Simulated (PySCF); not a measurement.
**Computed spin Hamiltonian**

Species: C5H8NO (doublet state).
Z-matrix (Å and degrees, GFN2-xTB geometry), rows numbered from 1:
```
C 
C   1  1.3629
C   2  1.3900  1  126.95
N   3  1.3665  2  123.79  1    -0.22
C   4  1.3745  3  124.34  2   179.74
C   5  1.5114  4  112.86  3   179.88
O   5  1.2116  4  122.42  3    -0.15
H   1  1.0736  2  120.87  3   179.96
H   1  1.0768  2  123.00  3     0.03
H   2  1.0813  1  117.82  3  -179.94
H   3  1.0774  2  121.88  1   179.88
H   4  1.0108  3  116.99  2    -0.18
H   6  1.0857  5  109.21  4   179.83
H   6  1.0887  5  110.26  4    59.93
H   6  1.0887  5  110.25  4   -60.16
```

The hyperfine couplings belong to this conformer and change with its torsions.

As a line formula: `C(=C/[CH2])/NC(=O)C` [radical].

Computed with PySCF, UKS B3LYP, pcH-1 on C H N O, non-relativistic, mean-field spin-orbit, GIAO. The structure is a single GFN2-xTB conformer in the gas phase; no vibrational or solvent corrections. The geometry wasn't refined by DFT: couplings that depend on bond lengths, twists or pyramidal angles can differ widely from those at the functional's own minimum. No stability test was run, so a lower SCF solution isn't excluded.

```json
{
  "g1, g2, g3": "2.00216, 2.00288, 2.00332",
  "g_iso": "2.00279",
  "Form of g": "rhombic: the two nearest values differ by 38 % of g3 − g1",
  "⟨S²⟩": "0.7707 (exact 0.7500)",
  "HOMO–LUMO gap, α and β orbitals": "4.83, 5.17 eV",
  "Total energy": "-325.31753 Eh",
  "Basis functions": "255"
}
```

Hyperfine couplings atom by atom, in mT; T1 to T3 are the principal values of the dipolar part (MHz turned into mT with g_iso):

```tsv
atom	isotope	a_iso	T1	T2	T3	Mulliken spin population
C1	13C	1.72	-1.63	-1.57	3.20	0.61
C2	13C	-1.51	-0.85	0.32	0.53	-0.23
C3	13C	1.75	-1.71	-1.64	3.36	0.58
N4	14N	-0.06	-0.13	-0.11	0.24	0.03
C5	13C	0.00	-0.13	-0.08	0.21	0.03
C6	13C	-0.09	-0.02	0.00	0.01	0.00
O7	17O	-0.13	-0.63	0.30	0.32	0.06
H8	1H	-1.34	-0.80	0.00	0.80	-0.03
H9	1H	-1.26	-0.69	-0.03	0.72	-0.02
H10	1H	0.33	-0.17	-0.05	0.22	0.01
H11	1H	-1.43	-0.78	-0.03	0.81	-0.03
H12	1H	-0.18	-0.14	-0.06	0.20	0.00
H13	1H	-0.02	-0.03	-0.03	0.06	0.00
H14	1H	0.23	-0.05	-0.03	0.08	0.00
H15	1H	0.23	-0.05	-0.03	0.08	0.00
```

Largest spin populations (Mulliken): C1 (+0.61), C3 (+0.58) and C2 (-0.23). The positive populations add up to 1.31 and the negative ones to -0.31, together 2S = 1. The angles at C1 add up to 360.0°, so it is planar.

Axes: g2 points within 14° of the C1–H9 bond and g3 points within 7° of the C2–C3 bond.

Under fast tumbling the dipolar parts average out, and these isotropic splittings remain (the largest six): 1 × 1H (H11, I = 1/2, 2 lines) with 1.43 mT, 1 × 1H (H8, I = 1/2, 2 lines) with 1.34 mT, 1 × 1H (H9, I = 1/2, 2 lines) with 1.26 mT, 1 × 1H (H10, I = 1/2, 2 lines) with 0.33 mT, 1 × 1H (H12, I = 1/2, 2 lines) with 0.18 mT and 3 × 1H (H13/H14/H15, I = 1/2, 4 lines) with 0.15 mT.

Nuclei that the bonding pattern makes equivalent are averaged, as if the motion that swaps them (rotation, inversion, ring flip) were fast. H8 and H9 aren't averaged: C1 is flat or nearly so (angle sum 360°), and its turn about the short C1–C2 bond (1.36 Å) is taken as slow. The three 1H nuclei of mean +4.1 MHz run from -0.4 to 6.4 MHz in the frozen geometry.

The 13C coupling of C3 (48.9 MHz) shows only in satellite lines or after enrichment, since that isotope makes up about 1.07 % of natural carbon.

The spin density at the nucleus, in bohr⁻³, is negative for C2 (-0.0376), H11 (-0.0089) and H8 (-0.0084), for instance. A restricted open-shell determinant has no negative spin density anywhere; here it arises because α and β orbitals differ (spin polarisation).

Run time: the PySCF run behind this (15 atoms in its input) needed 76 s of wall time on one thread of Arm Neoverse N1, with a peak memory of 0.91 GiB. The host was shared, so the time is rough.
